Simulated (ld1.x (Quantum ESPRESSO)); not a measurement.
# Scattering properties, ultrasoft potential for plutonium (Pu)

Pu, ultrasoft, made with ld1.x (Quantum ESPRESSO) 7.5 (PBEsol, fully relativistic). Core [Xe] 4f14 5d10, reference 5f5.5 6s2 6p6 6d0.5 7s2 7p0. Waves: 6s (bound): rcut 2.20, rcutus 2.70 bohr; 7s (bound): rcut 2.20, rcutus 2.70 bohr; 6p (bound): rcut 2.80, rcutus 3.45 bohr; 7p (bound, empty): rcut 2.80, rcutus 3.45 bohr; 6d (bound): rcut 2.75, rcutus 3.05 bohr; 6d channel at 1.25 Ry: rcut 2.75, rcutus 3.05 bohr; 5f (bound): rcut 1.60, rcutus 1.75 bohr; 5f channel at 0.4 Ry: rcut 1.60, rcutus 1.75 bohr. Local part: all-electron potential smoothed inside 1.40 bohr (lloc = -1). Core correction: a·sin(br)/r model core inside 1.30 bohr. Augmentation charge: built from norm-conserving waves at rcut, not smoothed further.

Open shells are filled in proportion to 2j + 1 (rel_dist='average').

The phase is arctan(r·u′/u) with u = r·R(r), unwrapped; energies in Ry, scanned from -6 to 5 Ry. A pole is an energy at which the radial function vanishes at the test radius. The pseudo phase is shifted by a multiple of π to meet the all-electron one at the reference energy, and phase errors are pseudo minus all-electron; the curves can meet again beyond the range given. Levels narrower than the energy grid can be missing from the lists of poles.

Q: For each channel, where are the poles, and over which energies does the pseudopotential scatter like the atom?

A:

```tsv
channel	radius (bohr)	reference energy (Ry)	poles, all-electron	poles, pseudo	unbroken range about the reference energy with phases within 0.05 rad	phase error 1 Ry above the reference energy (rad)
p1/2	3.76	-0.11	-2.28, 1.46	-2.29, 0.24, 4.77	not even at the reference energy	-0.482
p3/2	3.76	-0.07	-1.50, 2.02	-1.52	not even at the reference energy	+2.073
d3/2	3.76	-0.15	0.23, 3.60	0.27	not even at the reference energy	+0.083
d5/2	3.76	-0.12	0.32, 3.75	-1.36, -0.02, 0.40	not even at the reference energy	-3.070
f5/2	3.76	-0.30	-0.27, 2.34	-0.28, 2.29	not even at the reference energy	-0.066
f7/2	3.76	-0.22	-0.19, 2.38	-0.20, 2.34	not even at the reference energy	-0.081
```

An occupied level of the Bessel-basis test differs from the generator's by 2.03 Ry, so cutoffs and ghosts were not judged. Its overlap operator is not positive definite in a basis up to 400 Ry (lowest eigenvalue s -0.23, p3/2 -1.04, d3/2 -2.14, d5/2 -1.30), so the file is unfit for use: the generalised eigenproblem breaks down once the basis is large enough, and its test numbers describe a broken file. The potential misses its own reference levels by up to 0.8 eV.

Phases in the p3/2 channel:

| E (Ry) | all-electron | pseudo |
| --- | --- | --- |
| -6.00 | 1.458 | 1.459 |
| -5.74 | 1.455 | 1.456 |
| -5.48 | 1.452 | 1.453 |
| -5.22 | 1.449 | 1.450 |
| -4.96 | 1.446 | 1.447 |
| -4.70 | 1.442 | 1.443 |
| -4.44 | 1.437 | 1.439 |
| -4.18 | 1.433 | 1.435 |
| -3.92 | 1.427 | 1.430 |
| -3.66 | 1.421 | 1.425 |
| -3.40 | 1.415 | 1.419 |
| -3.14 | 1.406 | 1.411 |
| -2.88 | 1.397 | 1.403 |
| -2.62 | 1.385 | 1.392 |
| -2.36 | 1.368 | 1.378 |
| -2.10 | 1.343 | 1.355 |
| -1.84 | 1.286 | 1.298 |
| -1.58 | -0.875 | -1.305 |
| -1.32 | -1.731 | -1.716 |
| -1.06 | -1.795 | -1.763 |
| -0.80 | -1.846 | -1.796 |
| -0.54 | -1.910 | -1.830 |
| -0.28 | -2.011 | -1.867 |
| -0.02 | -2.207 | -1.909 |
| 0.24 | -2.704 | -1.966 |
| 0.50 | -3.686 | -2.051 |
| 0.76 | -4.246 | -2.188 |
| 1.02 | -4.462 | -2.434 |
| 1.28 | -4.569 | -2.889 |
| 1.54 | -4.635 | -3.516 |
| 1.80 | -4.681 | -3.979 |
| 2.06 | -4.718 | -4.230 |
| 2.32 | -4.749 | -4.370 |
| 2.58 | -4.780 | -4.458 |
| 2.84 | -4.812 | -4.517 |
| 3.10 | -4.851 | -4.560 |
| 3.36 | -4.901 | -4.592 |
| 3.62 | -4.979 | -4.618 |
| 3.88 | -5.125 | -4.639 |
| 4.14 | -5.504 | -4.657 |
| 4.40 | -6.582 | -4.673 |
| 4.66 | -7.313 | -4.687 |
| 4.92 | -7.547 | -4.700 |

Cost: the run behind this took 3.8 s of wall time on one thread (processor not recorded).
